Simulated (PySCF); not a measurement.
Match the calculated data to a structure.

All candidates are C8H9FO.

- NMR, other nuclei: isotropic shieldings of nuclei other than C and H, by class: 38 (1 O), 256 (1 F) ppm [GIAO PBE0/pcSseg-1]
- Triplet: lowest triplet excitation (Tamm–Dancoff): 4.83 eV [TDA wB97X-D/def2-SVPD]
- Polarisability: 91.7 au [wB97X-D/def2-SVPD]
- Dipole: 4.53 D [wB97X-D/def2-SVPD]
- 1H NMR: chemical shifts (computed TMS as zero) by class: 2.66 (2 H), 2.09 (1 H), 1.91 (1 H), 1.64 (2 H), 1.51 (3 H) ppm [GIAO PBE0/pcSseg-1]
- 13C NMR: chemical shifts (computed TMS as zero) by class: 155.7 (1 C), 154.4 (1 C), 144.4 (1 C), 34.9 (1 C), 32.8 (2 C), 24.4 (1 C), 17.6 (1 C) ppm [GIAO PBE0/pcSseg-1]
- Valence photoelectron: vertical ionisation energy: 9.42 eV [ΔSCF wB97X-D/def2-SVPD]
- Rotational structure: rotational constants A, B, C: 2.065, 0.954, 0.730 GHz [PBE0-D3(BJ)/def2-SVP]
- UV, strongest line: among the 10 lowest singlet transitions: S4 at 6.91 eV (179 nm, f = 0.238) [TDDFT wB97X-D/def2-SVPD]

Gas-phase values; electronic properties from PySCF, density fitting. Levels stand in brackets. Geometry: PBE0-D3(BJ)/def2-SVP, one conformer, isolated molecule. NMR values are class means; diastereotopic atoms form classes of their own.

**Question.** Which candidate is it?
A. `CC1(c2c(F)c2=O)CCC1`
B. `C#C/C(=C\CF)OC(=C)C`
C. `C#C[C@@H](C)[C@@]1(F)C=COC1`
D. `CCOc1ccccc1F`

**Answer.** A. It is `CC1(c2c(F)c2=O)CCC1`. Numbering: `[CH3:1][C:2]1([c:3]2[c:4]([F:5])[c:6]2=[O:7])[CH2:8][CH2:9][CH2:10]1`. Its formula, C8H9FO, gives 4 degrees of unsaturation: 2 rings and 2 π bonds in the structure found (Kekulé form). 8 carbons fall into 7 classes; from least to most shielded: unsaturated ring carbon [C3] (155.7 ppm), unsaturated ring carbon [C4] (154.4 ppm), ring carbonyl carbon [C6] (144.4 ppm), carbon bonded to 4 C [C2] (34.9 ppm), four-membered-ring carbon [C8/C10] (32.8 ppm, 2 C), methyl carbon [C1] (24.4 ppm), four-membered-ring carbon [C9] (17.6 ppm). Hydrogen classes from least to most shielded: 2 H on 2 four-membered-ring carbons, C8/C10 (2.66 ppm), 1 H on a four-membered-ring carbon, C9 (2.09 ppm), 1 H on a four-membered-ring carbon, C9 (1.91 ppm), 2 H on 2 four-membered-ring carbons, C8/C10 (1.64 ppm), 3 H on a methyl carbon, C1 (1.51 ppm). The other shieldings belong to: 38 ppm, carbonyl oxygen [O7]; 256 ppm, fluorine bonded to C [F5]. The first electron is taken from the HOMO, whose largest Löwdin shares are 0.52 on the carbonyl oxygen, 0.16 on the ring carbonyl carbon and 0.11 on each of 2 atoms of one kind (unsaturated ring carbon). By its constants the optimised geometry is an asymmetric top.

The others, at the same levels:
- `C#C/C(=C\CF)OC(=C)C` fails: it has 8 carbon classes against 7; its computed 13C shifts are 164.1 (1 C), 141.0 (1 C), 133.6 (1 C), 94.3 (1 C), 93.3 (1 C), 80.7 (1 C), 77.1 (1 C), 22.4 (1 C) ppm, 1H shifts are 6.22 (1 H), 5.20 (2 H), 4.36 (1 H), 4.26 (1 H), 3.24 (1 H), 1.91 (3 H) ppm and smallest rotational constant is 0.634 GHz (against 0.730 GHz).
- `C#C[C@@H](C)[C@@]1(F)C=COC1` fails: it has 8 carbon classes against 7; its computed 13C shifts are 162.1 (1 C), 106.5 (1 C), 101.6 (1 C), 88.3 (1 C), 80.6 (1 C), 78.9 (1 C), 34.9 (1 C), 16.9 (1 C) ppm, 1H shifts are 6.62 (1 H), 5.27 (1 H), 4.56 (1 H), 4.38 (1 H), 2.70 (1 H), 2.00 (1 H), 1.37 (3 H) ppm and rotational constant A is 1.828 GHz (against 2.065 GHz).
- `CCOc1ccccc1F` fails: it has 8 carbon classes against 7; its computed 13C shifts are 160.0 (1 C), 151.3 (1 C), 128.3 (1 C), 124.1 (1 C), 121.9 (1 C), 114.4 (1 C), 61.7 (1 C), 13.6 (1 C) ppm, 1H shifts are 7.15 (1 H), 7.07 (1 H), 6.90 (1 H), 6.73 (1 H), 4.14 (2 H), 1.27 (3 H) ppm and rotational constant A is 2.183 GHz (against 2.065 GHz).

Each candidate is one conformer, not necessarily the lowest. Dipoles, sizes and rotational constants follow the conformer. The torsions of the flexible species, by atom-mapped SMILES:
- `[CH3:1][C:2]1([c:3]2[c:4]([F:5])[c:6]2=[O:7])[CH2:8][CH2:9][CH2:10]1`: C1–C2–C3–C4 -2°
- `[CH:1]#[C:2]/[C:3](=[CH:4]\[CH2:5][F:6])[O:7][C:8](=[CH2:9])[CH3:10]`: C3–C4–C5–F6 129°, C2–C3–O7–C8 -64°, C3–O7–C8–C9 -16°
- `[CH:1]#[C:2][C@@H:3]([CH3:4])[C@@:5]1([F:6])[CH:7]=[CH:8][O:9][CH2:10]1`: C2–C3–C5–F6 176°
- `[CH3:1][CH2:2][O:3][c:4]1[cH:5][cH:6][cH:7][cH:8][c:9]1[F:10]`: C1–C2–O3–C4 -79°, C2–O3–C4–C5 -5°

Wall-clock times with 19 atoms in the input: PBE0/pcSseg-1 NMR shielding (4 runs), 44 to 76 s each; PBE0-D3(BJ)/def2-SVP geometry optimisation (4 runs), 3.6 to 21 min each; TDDFT wB97X-D/def2-SVPD, 8 min. They ran on one thread of various Arm Neoverse and Intel Xeon processors (where recorded). Each time covers all that its run computed. Some hosts were shared, so the times are rough.
